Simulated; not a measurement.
Values are calculated unless marked as measured or tabulated.
Task: Species: the californium ion Cf+. Configuration: [Rn] 5f10 7s1. Level of theory: Dirac Kohn-Sham, LDA (Slater exchange, Perdew-Wang correlation), spin-unpolarised, spherical densities, point nucleus; open shells fill j = l - 1/2 first (a radial shooting solver on a logarithmic mesh with Libxc functionals). Some entries of the table are withheld. Estimate them.

orbital,occ.,eigenvalue (eV),r(max) (bohr),<r> (bohr)
1s1/2,2,-135361.7,0.007188,0.01237
2s1/2,2,-25910.52,0.04391,0.05109
2p1/2,2,-25028.26,0.03074,(1)
2p3/2,4,-19760.40,0.04051,(2)
3s1/2,2,-6673.161,0.1245,0.1335
3p1/2,2,-6273.492,0.1148,0.1250
3p3/2,4,-5039.541,0.1340,0.1448
3d3/2,4,-4425.175,0.1025,0.1244
3d5/2,6,-4184.674,0.1075,0.1301
4s1/2,2,-1764.186,0.2762,0.2886
4p1/2,2,-1581.258,0.2716,0.2859
4p3/2,4,-1249.130,0.3083,0.3243
4d3/2,4,-963.8508,0.2950,0.3184
4d5/2,6,-904.3369,0.3052,0.3295
4f5/2,6,-528.0920,0.2554,0.3133
4f7/2,8,-511.7785,0.2598,0.3186
5s1/2,2,-406.8348,0.5639,0.5891
5p1/2,2,-332.4455,0.5765,(3)
5p3/2,4,-247.5186,0.6505,(4)
5d3/2,4,-139.7329,0.6915,0.7582
5d5/2,6,-127.1526,0.7150,0.7864
6s1/2,2,-62.8309,1.188,1.305
6p1/2,2,-41.0449,1.291,1.460
6p3/2,4,-28.0514,1.510,1.739
5f5/2,6,-11.4986,0.8655,1.179
5f7/2,4,-9.8856,0.8842,1.228
7s1/2,1,-9.6598,3.091,3.541

Result: 
(1) 2p1/2 <r> (bohr): 0.04100
(2) 2p3/2 <r> (bohr): 0.05210
(3) 5p1/2 <r> (bohr): 0.6083
(4) 5p3/2 <r> (bohr): 0.6897

Time and hardware: the calculation behind this took 0.31 s of wall time on one thread (processor not recorded).
